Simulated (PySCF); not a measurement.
**Broadened absorption spectrum of Cu(IH)I**

Cu(IH)I, C3H4CuIN2 (singlet state).
SMILES: `[I][Cu]<-[c-]1[nH]cc[nH+]1`

Computed, not measured: TDDFT CAM-B3LYP/def2-SVPD, vertical, gas phase, core orbitals frozen in the response, def2 core potentials past Kr (PySCF). Geometry: PBE0-D3(BJ)/def2-SVP; no solvent, vibrations or thermal averaging. Spin–orbit coupling is left out.

Computed states:

| state | E (eV) | f |
| --- | --- | --- |
| S1 | 4.64 | 0.0001 |
| S2 | 4.75 | 0.120 |
| S3 | 4.83 | 0.015 |
| S4 | 5.06 | 0.0077 |
| S5 | 5.10 | 0.046 |
| S6 | 5.12 | 0.048 |
| S7 | 5.32 | 0.099 |
| S8 | 5.32 | 0.062 |
| S9 | 5.35 | 0.0022 |
| S10 | 5.70 | 0.042 |
| S11 | 5.80 | 0.0026 |
| S12 | 5.89 | 0.0000 |
| S13 | 5.93 | 0.0028 |
| S14 | 5.95 | 0.037 |

Broadening: Gaussians 0.25 eV wide at half height, area fixed by f = 4.319×10⁻⁹ ∫ε dν̃. The width is an assumption, not a result. The curve ends short of the highest state used, and states not computed would add to its high-energy end.

**Question.** Give the broadened spectrum and its maxima.

**Answer.** 
```tsv
λ (nm)	ε (L mol⁻¹ cm⁻¹)
231.8	17995
234.3	19231
236.9	17571
239.5	15384
242.1	13500
244.6	11305
247.2	8648
249.8	6903
252.4	7302
254.9	9629
257.5	12613
260.1	14250
262.7	13445
265.2	10720
267.8	7141
270.4	4030
273.0	1944
275.5	838
278.1	305
280.7	97
283.3	27
285.9	7
288.4	2
291.0	0
```

Maxima: 261 nm (4.76 eV), ε about 14000, made up of S2 (90%); 234 nm (5.30 eV), ε about 19000, made up of S7 (54%) and S8 (34%) (ε in L mol⁻¹ cm⁻¹; maxima over ε = 5, shares over 10%).

**Question.** Coming from long wavelengths, where does ε first pass 100 L mol⁻¹ cm⁻¹?

**Answer.** At about 281 nm (4.42 eV), 0.22 eV below S1.

**Question.** On this curve, what absorbance would a 10⁻³ mol/L sample give at 248 nm over a 1 cm path?

**Answer.** 248 nm is 4.999 eV, where ε is about 7900 L mol⁻¹ cm⁻¹, so A = ε c l ≈ 7.9 (Beer–Lambert, with the gas-phase spectrum and the assumed width).

**Question.** What would ε be at 5.30 eV, the highest of these maxima, with half the width (0.125 eV)?

**Answer.** About 31700 L mol⁻¹ cm⁻¹ against 19300, a factor of about 1.6; a lone state at its own centre would give exactly 2.

All these states lie below the vertical ionisation energy of 7.88 eV (ΔSCF).

Hardware: Arm Neoverse V1, one thread, shared host with 32 logical CPUs at a one-minute load of 19. Cost: 3.5 min of wall time (with the writing of density and orbital grids), 1.2 GiB resident at most.
